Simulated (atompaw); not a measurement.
**Cutoff test, phosphorus (P), PAW (atompaw)**

P, PAW, made with atompaw 4.2.0.5 (PBE, scalar-relativistic). Core [Ne], reference 3s2 3p3. Waves: 3s (bound): rc 2.20 bohr; 3s channel at 3.55 Ry: rc 1.70 bohr; 3p (bound): rc 2.20 bohr; 3p channel at 0.65 Ry: rc 2.20 bohr; 3d channel at 0.15 Ry: rc 2.20 bohr. Local part: troulliermartins scheme with l = 3 at 0 Ry, radius 1.50 bohr. Core correction: smooth core density matched at 1.55 bohr. Augmentation charge: sinc compensation charge, radius 1.75 bohr; PAW radius 2.20 bohr; waves and projectors: custom rrkj gramschmidtortho.

The pseudo-atom Hamiltonian at the reference potential is diagonalised in spherical Bessel functions j_l(qr) that vanish at 20 bohr, with q² up to the cutoff. All-electron valence levels (Ry): 3s -1.0267, 3p -0.4047.

Problem. How do the lowest levels (Ry) of each channel move with the cutoff, and are there ghosts?

Solution.

```
cutoff (Ry)     s #1     p #1    d #1    d #2    f #1  Σ f·Δε (mRy)
          8  -1.0260  -0.3920  0.0638  0.1426  0.1141          39.9
         10  -1.0266  -0.4001  0.0637  0.1419  0.1141          14.4
         12  -1.0267  -0.4034  0.0636  0.1415  0.1141           4.3
         15  -1.0267  -0.4046  0.0635  0.1412  0.1141           0.5
         18  -1.0267  -0.4047  0.0635  0.1411  0.1141           0.2
         21  -1.0267  -0.4047  0.0635  0.1411  0.1141           0.2
        400  -1.0268  -0.4048  0.0635  0.1411  0.1141           0.0
```

Result: no extra level below or beside the all-electron valence levels (s, p, d, f tested); 10 mRy is reached at 12 Ry and 1 mRy at 15 Ry.

The atompaw run behind this took 3 s of wall time on one thread (processor not recorded).
